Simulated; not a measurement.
Initial-state core-level shifts of the thorium ion Th+ when its valence configuration changes from [Rn] 6d1 7s2. Calculated with a radial shooting solver on a logarithmic mesh with Libxc functionals: Dirac Kohn-Sham, PBE, spin-unpolarised, spherical densities, finite nucleus; open shells fill j = l - 1/2 first; Fermi nuclear charge, rms radius 5.7848 fm. Shifts are changes of the shell-averaged eigenvalues in eV (positive: less bound); the change of the density at the nucleus, which sets a Mossbauer isomer shift, is in e/bohr^3, on a base of 5.217e+06.

valence,2s,3p,4f,5d,density at nucleus
5f1 6d1 7s1,+5.945,+6.275,+6.235,+5.737,-283.4
5f1 7s2,+4.471,+4.821,+4.790,+4.286,-108.7
5f1 7s1 7p1,+3.542,+3.892,+3.860,+3.365,-246.3
7s2 7p1,-2.709,-2.696,-2.676,-2.630,+61.6
6d1 7s1 7p1,-0.926,-0.930,-0.931,-0.916,-149.8
6d1.5 7s1.5,+0.853,+0.846,+0.838,+0.828,-99.5
6d1 7s1.5 7p0.5,-0.466,-0.468,-0.469,-0.461,-74.1
5f2 6d1,+10.363,+10.927,+10.881,+10.119,-493.5
5f1 6d2,+7.277,+7.589,+7.542,+7.059,-439.1

Time and hardware: 10 timed runs behind this needed 0.2 to 0.24 s of wall time each (median 0.22 s), on one thread (processor not recorded).
